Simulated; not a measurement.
`[Cu][I]` + HBr → `[Cu][Br]` + HI at 600 K and 1 bar (ligand exchange at a Cu–I bond).

Isolated molecules relaxed with PBE0-D4/def2-TZVP; ΔE leaves out vibrations. CBS: MP2 limit from def2 TZ/QZ plus the TZ coupled-cluster correction, frozen cores. Elements past krypton have def2 core potentials. For Br, I outer-core shells are correlated without core-valence functions, which leaves a few kJ/mol of doubt a bond. Scalar relativity is left out up to krypton.

```csv
species,CCSD(T)/CBS energy (Eh),H − E (kJ/mol),S (J/(mol·K))
`[Cu][I]`,-1936.97972,22.6,282.0
HBr,-2573.91920,33.5,219.1
`[Cu][Br]`,-4212.85462,22.7,274.4
HI,-298.03592,31.6,227.0
```

H − E and S are ideal-gas, rigid-rotor, harmonic terms from PBE0-D4/def2-TZVP. 1 Eh = 2625.50 kJ/mol, R = 8.31446 J/(mol·K).

Problem. By hand: ΔE, ΔH, ΔS and ΔG.

Solution. ΔE = (-4212.85462) + (-298.03592) − (-1936.97972) − (-2573.91920) = 0.00838 Eh = 22.0 kJ/mol. Δ(H − E) = 22.7 + 31.6 − 22.6 − 33.5 = -1.8, so ΔH = 20.2 kJ/mol. ΔS = 274.4 + 227.0 − 282.0 − 219.1 = 0.3 J/(mol·K). ΔG = 20.2 − 600 × (0.3)/1000 = 20.0 kJ/mol.

Problem. By hand: the equilibrium constant, and the temperature at which ΔG would vanish if ΔH and ΔS stayed fixed.

Solution. log₁₀ K = −ΔG/(RT ln 10) = -1.7. ΔG = 0 at ΔH/ΔS = 67333 K, far beyond where these terms or the molecules hold.

The number of gas molecules stays the same, so ΔS is small and ΔH decides. A doubt of 5 kJ/mol in ΔE shifts log₁₀ K by 0.4 here. These are equilibria of isolated gas molecules and say nothing of rates. Largest T1 diagnostic: 0.020 (customary marks: 0.02 for closed shells, 0.045 for open ones).

Wall-clock times of runs on species here (2 atoms): PBE0-D4/def2-TZVP relaxation (4 runs), 2 to 8.5 s each; PBE0-D4/def2-TZVP vibrational analysis (4 runs), 3.5 to 19 s each. They ran on 2 threads of AMD EPYC 7R13 (where recorded). Some hosts were shared, so the times are rough. The program was a development build.
